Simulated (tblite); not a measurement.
Compound: C8H10FP.
Numbering: `[CH3:1][P:2]([CH3:3])[c:4]1[cH:5][cH:6][cH:7][cH:8][c:9]1[F:10]` (hydrogens: H11, H12, H13 on C1; H14, H15, H16 on C3; H17 on C5; H18 on C6; H19 on C7; H20 on C8)

The geometry is computed with GFN2-xTB (gas phase).

What internal coordinates does the optimisation give?

```json
{"bond": "C1–P2, P2–C3", "length (bohr)": "3.501"}
{"bond": "P2–C4", "length (bohr)": "3.472"}
{"bond": "C4–C5", "length (bohr)": "2.626"}
{"bond": "C5–C6", "length (bohr)": "2.617"}
{"bond": "C6–C7", "length (bohr)": "2.615"}
{"bond": "C7–C8", "length (bohr)": "2.618"}
{"bond": "C8–C9", "length (bohr)": "2.606"}
{"bond": "C9–F10", "length (bohr)": "2.557"}
{"bond": "C4–C9", "length (bohr)": "2.628"}
{"bond": "C1–H11 and 5 like bonds", "length (bohr)": "2.057"}
{"bond": "C5–H17", "length (bohr)": "2.039"}
{"bond": "C6–H18", "length (bohr)": "2.041"}
{"bond": "C7–H19", "length (bohr)": "2.040"}
{"bond": "C8–H20", "length (bohr)": "2.038"}
```

Bonds in one row agree within 0.02 bohr and their mean is given. A selection of angles:
```json
{"angle": "C1–P2–C3", "degrees": "97.3"}
{"angle": "C1–P2–C4", "degrees": "100.3"}
{"angle": "C3–P2–C4", "degrees": "98.0"}
{"angle": "P2–C4–C5", "degrees": "126.3"}
{"angle": "P2–C4–C9", "degrees": "116.5"}
{"angle": "C5–C4–C9", "degrees": "117.0"}
{"angle": "C4–C5–C6", "degrees": "120.8"}
{"angle": "C5–C6–C7", "degrees": "120.6"}
{"angle": "C6–C7–C8", "degrees": "119.8"}
{"angle": "C7–C8–C9", "degrees": "118.5"}
{"angle": "C8–C9–F10", "degrees": "119.0"}
{"angle": "C4–C9–C8", "degrees": "123.2"}
{"angle": "C4–C9–F10", "degrees": "117.8"}
```

Dihedral angles: C1–P2–C4–C5 15° (synperiplanar). The mirror-image conformer, all signs reversed, is as good.

P2 (phosphine phosphorus) is pyramidal (angles 100.3°, 98.0° and 97.3°, sum 295.5°, 0.89 Å off the plane of its three neighbours). Of the pairs four or more bonds apart, C1···H17 is among the closest relative to their van der Waals radii: 2.61 Å, 90 % of the sum of Bondi's values. The 6-membered ring C4–C5–C6–C7–C8–C9 has internal angles of 117.0° to 123.2°; it is planar, 0.01 Å rms from its mean plane, widest ring torsion 2°.

Point group: C1 (no symmetry element, even within 0.4 Å). Its GFN2-xTB frequencies are all real (lowest 50 cm⁻¹). One conformer, not necessarily the lowest.

Hardware: an Arm Neoverse V2 with one thread, shared host with 96 logical CPUs at a one-minute load of 19. Cost: 0.73 s. This is the geometry optimisation.
